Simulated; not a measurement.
Correlation energies from several functionals, in hartree. Species: Cr21+ [He] 2s1; In+ [Kr] 4d10 5s2; He+ 1s1; Mc [Rn] 5f14 6d10 7s2 7p3; Re+ [Xe] 4f14 5d5 6s1. Calculated with a radial shooting solver on a logarithmic mesh with Libxc functionals: non-relativistic Kohn-Sham, LDA (Slater exchange, Perdew-Wang correlation), spin-polarised, spherical densities, point nucleus. Every spin shell is full or empty, so the densities are truly spherical. Functionals are evaluated on that one density, not self-consistently.

functional	Cr21+	In+	He+	Mc	Re+
PW92	-0.30785	-4.6149	-0.029195	-12.518	-7.6094
VWN5	-0.30877	-4.6351	-0.029137	-12.566	-7.6417
PBEsol	-0.077597	-2.9071	-0.0083597	-8.4605	-4.9831
P86	-0.16459	-2.9105	0.0022520	-8.5151	-4.9932
AM05	-0.26961	-4.2972	-0.025502	-11.885	-7.1661
revTPSS	-0.059167	-2.6012	0	-7.6621	-4.4738
SCAN	-0.061720	-2.5704	0	-7.6722	-4.4958
B95	-0.10989	-3.1304	0	-9.5411	-5.5020

Timing: 5 timed runs behind this needed 0.09 to 0.52 s of wall time each (median 0.3 s), on one thread (processor not recorded).
